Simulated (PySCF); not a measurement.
**Correlation energy of Po (polonium, neutral)**

[Xe] 4f14 5d10 6s2 6p4, high-spin 3P determinant. Calculation: PySCF 2.14, in aug-cc-pVTZ-PP with ECP60MDF; scalar relativity through the core potential. Frozen: 5s2 5p6 5d10; 6 electrons correlated.

```json
{"level": "CCSD", "correlation energy (mhartree)": "-88.85"}
{"level": "(T)", "correlation energy (mhartree)": "-2.65"}
{"level": "CCSD(T)", "correlation energy (mhartree)": "-91.50"}
```

Diagnostics: T1 = 0.0075, D1 = 0.0192, largest double amplitude 0.033.

Problem. Is a single reference adequate?

Solution. Yes, within this model without spin-orbit coupling: T1 lies below 0.03 and no double amplitude reaches 0.07.

Spin-orbit coupling is strong in this species, so the high-spin LS determinant is a model state.
